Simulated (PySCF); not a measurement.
C6H17NSi, charge +1, quartet, geometry from GFN2-xTB of the parent state (a state made from the parent by changing its charge; the spin is typed, not shown lowest); PySCF with HF/STO-3G.

Input for PySCF:
```python
from pyscf import gto, scf

mol = gto.Mole()
mol.atom = '''
    Si    0.00964820    2.16625247   -0.11292371
    N     0.03368939    0.46048960    0.10864243
    C    -1.24680180   -0.20758598    0.29880046
    C    -1.61127327   -1.23758448   -0.77067950
    C    -1.40986252   -0.80166207    1.70439986
    C     1.26802003   -0.25931968   -0.16572697
    C     1.42896375   -0.66552917   -1.63780508
    C     1.53443434   -1.45484154    0.74769233
    H     1.35141536    2.65930406    0.19228445
    H    -0.97309284    2.72043425    0.82002850
    H    -0.35783668    2.58710710   -1.47735882
    H    -1.99093873    0.59327979    0.21832880
    H    -0.99759884   -2.13088847   -0.69540584
    H    -2.65060839   -1.53269075   -0.63972578
    H    -1.49798871   -0.80844555   -1.76287201
    H    -0.89813748   -1.75257544    1.81011435
    H    -2.46668405   -0.96249847    1.90740423
    H    -1.01819018   -0.10606484    2.44218608
    H     2.06120301    0.47044616    0.03842959
    H     0.82065373   -1.52822017   -1.89047204
    H     1.14652456    0.16452664   -2.28061352
    H     2.46958356   -0.91581266   -1.83351432
    H     1.43041294   -1.16733728    1.79012338
    H     2.55435047   -1.79890332    0.58636856
    H     0.86514852   -2.28348513    0.53504263
'''
mol.basis = 'sto-3g'
mol.charge = 1
mol.spin = 3
mol.verbose = 4
mol.build()

mf = scf.UHF(mol)
mf.kernel()
```

Output, abridged:

```
PySCF version 2.14.0

[INPUT] verbose = 4
[INPUT] num. atoms = 25
[INPUT] num. electrons = 73
[INPUT] charge = 1
[INPUT] spin (= nelec alpha-beta = 2S) = 3
[INPUT] symmetry False subgroup None
[INPUT] Mole.unit = angstrom
[INPUT] Symbol           X                Y                Z      unit          X                Y                Z       unit  Magmom
[INPUT]  1 Si     0.009648200000   2.166252470000  -0.112923710000 AA    0.018232455595   4.093623884963  -0.213394884870 Bohr   0.0
[INPUT]  2 N      0.033689390000   0.460489600000   0.108642430000 AA    0.063663720404   0.870199227211   0.205304438207 Bohr   0.0
[INPUT]  3 C     -1.246801800000  -0.207585980000   0.298800460000 AA   -2.356113933615  -0.392280649499   0.564651035294 Bohr   0.0
[INPUT]  4 C     -1.611273270000  -1.237584480000  -0.770679500000 AA   -3.044865192132  -2.338695723212  -1.456373184817 Bohr   0.0
[INPUT]  5 C     -1.409862520000  -0.801662070000   1.704399860000 AA   -2.664254036089  -1.514921756752   3.220848942147 Bohr   0.0
[INPUT]  6 C      1.268020030000  -0.259319680000  -0.165726970000 AA    2.396210577163  -0.490043173910  -0.313178584754 Bohr   0.0
[INPUT]  7 C      1.428963750000  -0.665529170000  -1.637805080000 AA    2.700350129431  -1.257667859209  -3.095003046621 Bohr   0.0
[INPUT]  8 C      1.534434340000  -1.454841540000   0.747692330000 AA    2.899660658728  -2.749252065240   1.412933729138 Bohr   0.0
[INPUT]  9 H      1.351415360000   2.659304060000   0.192284450000 AA    2.553804910930   5.025356355344   0.363364948513 Bohr   0.0
[INPUT] 10 H     -0.973092840000   2.720434250000   0.820028500000 AA   -1.838878961375   5.140875672387   1.549629279338 Bohr   0.0
[INPUT] 11 H     -0.357836680000   2.587107100000  -1.477358820000 AA   -0.676213322524   4.888923873918  -2.791803557511 Bohr   0.0
[INPUT] 12 H     -1.990938730000   0.593279790000   0.218328800000 AA   -3.762328930489   1.121136318339   0.412581637105 Bohr   0.0
[INPUT] 13 H     -0.997598840000  -2.130888470000  -0.695405840000 AA   -1.885188589784  -4.026795610293  -1.314126583023 Bohr   0.0
[INPUT] 14 H     -2.650608390000  -1.532690750000  -0.639725780000 AA   -5.008923920574  -2.896365751154  -1.208906519024 Bohr   0.0
[INPUT] 15 H     -1.497988710000  -0.808445550000  -1.762872010000 AA   -2.830788399591  -1.527740676123  -3.331345291562 Bohr   0.0
[INPUT] 16 H     -0.898137480000  -1.752575440000   1.810114350000 AA   -1.697233859407  -3.311887594239   3.420620375645 Bohr   0.0
[INPUT] 17 H     -2.466684050000  -0.962498470000   1.907404230000 AA   -4.661357290333  -1.818858503613   3.604471603537 Bohr   0.0
[INPUT] 18 H     -1.018190180000  -0.106064840000   2.442186080000 AA   -1.924100582922  -0.200433499046   4.615062836425 Bohr   0.0
[INPUT] 19 H      2.061203010000   0.470446160000   0.038429590000 AA    3.895109176029   0.889014398753   0.072621400179 Bohr   0.0
[INPUT] 20 H      0.820653730000  -1.528220170000  -1.890472040000 AA    1.550810792803  -2.887917579336  -3.572474401748 Bohr   0.0
[INPUT] 21 H      1.146524560000   0.164526640000  -2.280613520000 AA    2.166617413487   0.310910289795  -4.309734948780 Bohr   0.0
[INPUT] 22 H      2.469583560000  -0.915812660000  -1.833514320000 AA    4.666836570128  -1.730635108809  -3.464839910268 Bohr   0.0
[INPUT] 23 H      1.430412940000  -1.167337280000   1.790123380000 AA    2.703088701634  -2.205947754195   3.382842917381 Bohr   0.0
[INPUT] 24 H      2.554350470000  -1.798903320000   0.586368560000 AA    4.827022814454  -3.399434599371   1.108075986456 Bohr   0.0
[INPUT] 25 H      0.865148520000  -2.283485130000   0.535042630000 AA    1.634893759873  -4.315161505217   1.011084035667 Bohr   0.0

nuclear repulsion = 508.428913930182
number of shells = 43
number of NR pGTOs = 183
number of NR cGTOs = 61
basis = sto-3g
ecp = {}

******** <class 'pyscf.scf.uhf.UHF'> ********
method = UHF
initial guess = minao
damping factor = 0
level_shift factor = 0
DIIS = <class 'pyscf.scf.diis.CDIIS'>
diis_start_cycle = 1
diis_space = 8
diis_damp = 0
SCF conv_tol = 1e-09
SCF conv_tol_grad = None
SCF max_cycles = 50
direct_scf = True
direct_scf_tol = 1e-13
number electrons alpha = 38  beta = 35
Set gradient conv threshold to 3.16228e-05
init E= -574.880993696451

cycle= 1 E= -572.878814492467  delta_E=    2  |g|= 0.308  |ddm|= 4.63

cycle= 2 E= -572.985389253156  delta_E= -0.107  |g|= 0.139  |ddm|= 0.796

cycle= 3 E= -573.005762436221  delta_E= -0.0204  |g|= 0.0529  |ddm|= 0.347

cycle= 4 E= -573.017114873914  delta_E= -0.0114  |g|= 0.0369  |ddm|= 0.289

cycle= 5 E= -573.023517708297  delta_E= -0.0064  |g|= 0.0415  |ddm|= 0.17

cycle= 6 E= -573.015007150504  delta_E= 0.00851  |g|= 0.033  |ddm|= 0.246

cycle= 7 E= -573.005956827107  delta_E= 0.00905  |g|= 0.0285  |ddm|= 0.525

cycle= 8 E= -573.005547487048  delta_E= 0.000409  |g|= 0.0264  |ddm|= 0.094

cycle= 9 E= -573.006115527891  delta_E= -0.000568  |g|= 0.0234  |ddm|= 0.129

cycle= 10 E= -573.007101698572  delta_E= -0.000986  |g|= 0.0211  |ddm|= 0.0864

cycle= 11 E= -573.009033307259  delta_E= -0.00193  |g|= 0.0209  |ddm|= 0.137

cycle= 12 E= -573.007495348061  delta_E= 0.00154  |g|= 0.0204  |ddm|= 0.123

cycle= 13 E= -573.004109335096  delta_E= 0.00339  |g|= 0.0167  |ddm|= 0.309

cycle= 14 E= -573.00283443532  delta_E= 0.00127  |g|= 0.0111  |ddm|= 0.278

cycle= 15 E= -573.002219501425  delta_E= 0.000615  |g|= 0.00751  |ddm|= 0.223

cycle= 16 E= -573.001975013307  delta_E= 0.000244  |g|= 0.00671  |ddm|= 0.103

cycle= 17 E= -573.001911379773  delta_E= 6.36e-05  |g|= 0.0061  |ddm|= 0.0435

cycle= 18 E= -573.002086481464  delta_E= -0.000175  |g|= 0.00492  |ddm|= 0.0743

cycle= 19 E= -573.002188450367  delta_E= -0.000102  |g|= 0.0041  |ddm|= 0.0412

cycle= 20 E= -573.002327468375  delta_E= -0.000139  |g|= 0.00359  |ddm|= 0.077

cycle= 21 E= -573.002469312474  delta_E= -0.000142  |g|= 0.00244  |ddm|= 0.0905

cycle= 22 E= -573.002563981394  delta_E= -9.47e-05  |g|= 0.00175  |ddm|= 0.0804

cycle= 23 E= -573.002627345127  delta_E= -6.34e-05  |g|= 0.00122  |ddm|= 0.0803

cycle= 24 E= -573.002654773004  delta_E= -2.74e-05  |g|= 0.000914  |ddm|= 0.046

cycle= 25 E= -573.002671912721  delta_E= -1.71e-05  |g|= 0.000742  |ddm|= 0.0373

cycle= 26 E= -573.002685422111  delta_E= -1.35e-05  |g|= 0.00051  |ddm|= 0.0386

cycle= 27 E= -573.002691663637  delta_E= -6.24e-06  |g|= 0.000336  |ddm|= 0.0288

cycle= 28 E= -573.002694061599  delta_E= -2.4e-06  |g|= 0.000242  |ddm|= 0.0205

cycle= 29 E= -573.002694915626  delta_E= -8.54e-07  |g|= 0.000228  |ddm|= 0.00798

cycle= 30 E= -573.002695209745  delta_E= -2.94e-07  |g|= 0.00023  |ddm|= 0.00141

cycle= 31 E= -573.002695108299  delta_E= 1.01e-07  |g|= 0.000226  |ddm|= 0.000528

cycle= 32 E= -573.002694321174  delta_E= 7.87e-07  |g|= 0.000181  |ddm|= 0.00706

cycle= 33 E= -573.002694068891  delta_E= 2.52e-07  |g|= 0.000148  |ddm|= 0.00596

cycle= 34 E= -573.002694047368  delta_E= 2.15e-08  |g|= 0.00012  |ddm|= 0.00394

cycle= 35 E= -573.002694116388  delta_E= -6.9e-08  |g|= 0.000108  |ddm|= 0.00125

cycle= 36 E= -573.002694227074  delta_E= -1.11e-07  |g|= 0.000109  |ddm|= 0.00138

cycle= 37 E= -573.002694224033  delta_E= 3.04e-09  |g|= 0.000108  |ddm|= 0.000188

cycle= 38 E= -573.002694137751  delta_E= 8.63e-08  |g|= 0.000101  |ddm|= 0.00116

cycle= 39 E= -573.002694089364  delta_E= 4.84e-08  |g|= 8.94e-05  |ddm|= 0.00216

cycle= 40 E= -573.002693866864  delta_E= 2.22e-07  |g|= 4.73e-05  |ddm|= 0.00503

cycle= 41 E= -573.002693852672  delta_E= 1.42e-08  |g|= 2.07e-05  |ddm|= 0.00186

cycle= 42 E= -573.00269385282  delta_E= -1.48e-10  |g|= 1.18e-05  |ddm|= 0.000604

Extra cycle  E= -573.002693853387  delta_E= -5.67e-10  |g|= 9.91e-06  |ddm|= 4.25e-05
converged SCF energy = -573.002693853387  <S^2> = 3.7601837  2S+1 = 4.0050886
```
